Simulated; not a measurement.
Spin polarisation of the 5f6 shell in Am3+. Start: [Rn] 5f(up 3, down 3); electrons of 5f are moved from spin down to spin up, other shells keep equal spins. All-electron calculation, non-relativistic Kohn-Sham, PBE, spin-polarised, spherical densities, point nucleus. Program: a radial shooting solver on a logarithmic mesh with Libxc functionals.

moment (Bohr magnetons)  E - E(0) (eV)  e(5f up) (eV)  e(5f down) (eV)  6p down minus up (eV)  6s down minus up (eV)  5d down minus up (eV)
0                                0.000        -36.341          -36.341                  0.000                  0.000                  0.000
1                               -0.157        -36.646          -36.017                  0.332                  0.417                  0.642
2                               -0.629        -36.931          -35.673                  0.664                  0.834                  1.285
3                               -1.415        -37.197          -35.308                  0.998                  1.254                  1.929
4                               -2.518        -37.443          -34.921                  1.334                  1.676                  2.575
5                               -3.938        -37.671          -34.512                  1.673                  2.103                  3.223
6                               -5.678        -37.879          -34.079                  2.015                  2.534                  3.874

At moment 6 the spin-polarisation energy is -5.678 eV and the 5f exchange splitting 3.800 eV, that is 0.633 eV per Bohr magneton; E = -I m^2/4 would give I = 0.631 eV.

Time and hardware: 7 timed runs behind this took 0.34 to 0.36 s of wall time each (median 0.35 s), on one thread (processor not recorded).
